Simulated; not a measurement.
(1) Predict a relaxed structure of GaH2(NCO) (CH2GaNO), charge 0, singlet, at B3LYP-D4/def2-SVP.

Answers

(1) 
```xyz
6

Ga    0.6485    0.2956   -1.0783
H     2.1756   -0.0151   -1.0337
H    -0.2048    0.9133   -2.2274
N    -0.2837   -0.1360    0.4435
C    -0.8769   -0.3997    1.4543
O    -1.4587   -0.6580    2.4416
```
Point group C2v (tolerance 0.1 Å). This is one stationary point.

Timing: the B3LYP-D4/def2-SVP relaxation behind this (6 atoms in its input) took 5.5 s (wall time) on 4 threads of AMD EPYC 7B13. The host was shared with other jobs. The program was a development build.
